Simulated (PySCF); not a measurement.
C2H9AlOSi (SMILES [CH3][Al]([CH3])[O][SiH3]), singlet, geometry from GFN2-xTB (such geometries of metal compounds can be far from the true shape).

Input for PySCF:
```python
from pyscf import gto, scf, dft
import numpy

mol = gto.Mole()
mol.atom = '''
    Al    0.164182    0.803069    0.529355
    C     1.719929    1.911976   -0.042751
    H     2.653789    1.343703    0.007146
    H     1.852685    2.808578    0.565673
    H     1.616324    2.235768   -1.082929
    C    -1.100345    1.113640    2.039929
    H    -1.092930    0.274954    2.742768
    H    -2.131097    1.202428    1.683529
    H    -0.874444    2.017105    2.609319
    O    -0.122035   -0.585963   -0.386096
    Si   -0.393204   -1.924513   -1.270148
    H    -1.599104   -2.564109   -0.740573
    H     0.781901   -2.785423   -1.120705
    H    -0.577864   -1.495704   -2.658076
'''
mol.basis = '6-311++g**'
mol.charge = 0
mol.spin = 0
mol.verbose = 4
mol.build()
print('smallest overlap eigenvalue', numpy.linalg.eigvalsh(mol.intor('int1e_ovlp'))[0])

mf = dft.RKS(mol)
mf.xc = 'camb3lyp'
mf = mf.density_fit(auxbasis='def2-universal-jkfit')
mf.kernel()
```

**Question.** What does this run give for the HOMO energy, nuclear repulsion energy, Mulliken (on the basis functions themselves) charges in atom order, total energy, dipole moment, HOMO-LUMO gap?

**Answer.** 
The HOMO energy comes out as -8.90 eV. The nuclear repulsion energy comes out as 269.1229 Eh and the Mulliken (on the basis functions themselves) charges in atom order is Al1 0.78, C2 -0.84, H3 0.16, H4 0.16, H5 0.16, C6 -0.82, H7 0.15, H8 0.15, H9 0.16, O10 -0.35, Si11 0.72, H12 -0.14, H13 -0.14, H14 -0.14. The total energy is -688.8777 Eh and the dipole moment is 0.60 D. The HOMO-LUMO gap comes out as 8.95 eV.

**Question.** Roughly what does it cost on one core?

**Answer.** roughly 17 core-seconds.
